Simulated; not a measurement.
ClGeH$_{4}$N, SMILES `[NH2][GeH2][Cl]`. Charge 0, multiplicity 1.

```xyz
7

N     1.1432    0.3422   -0.0854
Ge   -0.5239   -0.3722   -0.2069
Cl   -1.8951    0.4295    1.2798
H     1.6323    0.1401    0.7754
H     1.1968    1.3341   -0.2703
H    -0.4351   -1.8734    0.0739
H    -1.1183   -0.0003   -1.5665
```

Problem. List the harmonic frequencies (cm⁻¹, unscaled) at PBE0-D4/def2-TZVP. (An estimate is asked.)

Solution. The program gave: 185, 233, 404, 486, 558, 680, 717, 801, 852, 934, 1585, 2190, 2201, 3566, 3661.

Problem. Is this a minimum?

Solution. Yes, all 15 modes are real.

Problem. Give the ideal-gas thermochemistry at 298.15 K and 1 bar (rigid rotor, harmonic oscillator; point group Cs, symmetry number 1).

Solution. Zero-point energy 114.0 kJ/mol; H(298) − E = 129.8 kJ/mol; entropy 306.8 J/(mol·K), of which translation 169.2, rotation 106.6, vibration 31.1; G(298) − E = 38.3 kJ/mol.

Wall-clock times of runs on this molecule (7 atoms): PBE0-D4/def2-TZVP relaxation, 19 s; PBE0-D4/def2-TZVP vibrational analysis, 70 s. They ran on 2 threads (processor not recorded). The program was a development build.
